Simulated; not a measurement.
```yaml
crystal:
  periodic: [false, false, false]
  atoms:
    - {symbol: Ge, position_ang: [-0.164700, 0.181049, -0.169296]}
    - {symbol: C, position_ang: [-0.133873, 0.226930, 1.809817]}
    - {symbol: C, position_ang: [0.483971, -0.984603, 2.417964]}
    - {symbol: C, position_ang: [1.662246, -1.028129, 3.057226]}
    - {symbol: H, position_ang: [-1.189473, 0.331160, 2.120653]}
    - {symbol: H, position_ang: [0.398703, 1.143466, 2.115337]}
    - {symbol: H, position_ang: [-0.079679, -1.922555, 2.304697]}
    - {symbol: H, position_ang: [2.265382, -0.124255, 3.205164]}
    - {symbol: H, position_ang: [2.061690, -1.966272, 3.452721]}
    - {symbol: C, position_ang: [1.664920, 0.246440, -0.921729]}
    - {symbol: C, position_ang: [2.417995, -1.020696, -0.704932]}
    - {symbol: C, position_ang: [2.620465, -1.974314, -1.626498]}
    - {symbol: H, position_ang: [2.166398, 1.109538, -0.451121]}
    - {symbol: H, position_ang: [1.553068, 0.470187, -1.997116]}
    - {symbol: H, position_ang: [2.794470, -1.186261, 0.313359]}
    - {symbol: H, position_ang: [2.255905, -1.864587, -2.654831]}
    - {symbol: H, position_ang: [3.160548, -2.894113, -1.384621]}
    - {symbol: C, position_ang: [-1.166119, 1.758984, -0.822516]}
    - {symbol: C, position_ang: [-0.616604, 3.020958, -0.253629]}
    - {symbol: C, position_ang: [0.198155, 3.878429, -0.886904]}
    - {symbol: H, position_ang: [-2.222283, 1.605097, -0.540521]}
    - {symbol: H, position_ang: [-1.102400, 1.750783, -1.924392]}
    - {symbol: H, position_ang: [-0.883746, 3.233259, 0.792004]}
    - {symbol: H, position_ang: [0.495888, 3.718412, -1.930003]}
    - {symbol: H, position_ang: [0.588072, 4.769725, -0.387315]}
    - {symbol: C, position_ang: [-1.078123, -1.459443, -0.791838]}
    - {symbol: C, position_ang: [-2.400798, -1.623302, -0.128677]}
    - {symbol: C, position_ang: [-3.594122, -1.324354, -0.664694]}
    - {symbol: H, position_ang: [-0.399609, -2.303051, -0.578996]}
    - {symbol: H, position_ang: [-1.178449, -1.377688, -1.887819]}
    - {symbol: H, position_ang: [-2.375329, -1.989828, 0.908556]}
    - {symbol: H, position_ang: [-3.682007, -0.955181, -1.693475]}
    - {symbol: H, position_ang: [-4.520532, -1.445786, -0.096565]}
basis:
  gaussian: {orbitals: def2-TZVP}
magnetization: {spin_polarized: true, initial_magnetization: 2}
hamiltonian: {xc: pbe0, dispersion: d4}
scf: {omitted_lower_state_checks: [starts]}
output: {orbitals: {seedname: orbitals}}
```

```sh
$ dft run in.yaml --threads 4 --pin off --events-out ev --progress --plain --max-ram 6963MiB
```

Question: Does this run fit into the memory that it is given?

Answer: No. It has 540 basis functions, and the program plans for 10 GiB where 7 GiB are given.

Cost: the PBE0-D4/def2-TZVP single point behind this (33 atoms in its input) lasted 14 s of wall time on 4 threads of Arm Neoverse V2. The host was shared with other jobs. The program was a development build.
